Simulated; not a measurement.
Reactions of `SC[CH2][SnH3]`.

Program: an electronic-structure code. Geometries: PBE0-D4/def2-TZVP. ΔE: electronic, gas phase. CCSD(T)/CBS adds triple-zeta CCSD(T) − MP2 to the extrapolated MP2 energy (def2 sets, frozen cores). This one scheme is used for every species. DFT in def2-TZVPP. Elements past krypton have def2 core potentials. For Sn outer-core shells are correlated without core-valence functions, which leaves a few kJ/mol of doubt a bond. One conformer a species, not always the lowest.

```csv
reaction,ωB97M-V (kcal/mol),HF/CBS(def2) (kcal/mol),B2PLYP (kcal/mol),PBE0-D4 (kcal/mol),CCSD(T)/CBS(def2) (kcal/mol)
`SC[CH2][SnH3]` + `C[SiH2]C` → `C[SiH](C)[SnH3]` + `CCS`,-12.2,-11.4,-12.0,-14.4,-11.9
`SC[CH2][SnH3]` + `OCO` → `OC[O][SnH3]` + `CCS`,-7.6,-11.3,-8.7,-6.6,-7.4
`SC[CH2][SnH3]` + `FCS` → `FC[S][SnH3]` + `CCS`,-20.1,-22.0,-20.2,-20.6,-19.7
`SC[CH2][SnH3]` + ethanol → `CC[O][SnH3]` + `CCS`,-9.8,-13.1,-11.0,-8.7,-9.8
`SC[CH2][SnH3]` + H₂O → `O[CH2][SnH3]` + CH₃SH,15.7,13.4,15.1,15.9,18.5
`SC[CH2][SnH3]` + CH₃NH₂ → `CN[CH2][SnH3]` + CH₃SH,7.2,6.8,7.1,7.3,8.2
`SC[CH2][SnH3]` + H–F → `FCS` + `[CH3][SnH3]`,6.3,2.9,5.9,7.4,10.2
`SC[CH2][SnH3]` + `OC(F)(F)F` → `FC(F)(F)[O][SnH3]` + `CCS`,-16.6,-20.1,-17.1,-14.7,-15.6
`SC[CH2][SnH3]` + CH₃OH → `COCS` + `[CH3][SnH3]`,2.4,2.0,2.1,2.7,4.3
`SC[CH2][SnH3]` + `C[SiH2]N` → `C[SiH2][NH][SnH3]` + `CCS`,-7.3,-9.6,-7.3,-6.7,-7.5
```

Largest T1 diagnostic: 0.013, for `OC[O][SnH3]`.

Wall-clock times of runs on species here (2 to 14 atoms): PBE0-D4/def2-TZVPP single point (23 runs), 0.15 to 4.4 s each on 2 to 4 threads, plus one NVIDIA H100 GPU for one of the runs; PBE0-D4/def2-TZVP vibrational analysis (15 runs), 0.8 s to 2.9 min each on 2 to 4 threads. They ran on various AMD EPYC, Arm Neoverse and Intel Xeon processors (where recorded). Some hosts and some GPUs were shared, so the times are rough. The program was a development build.
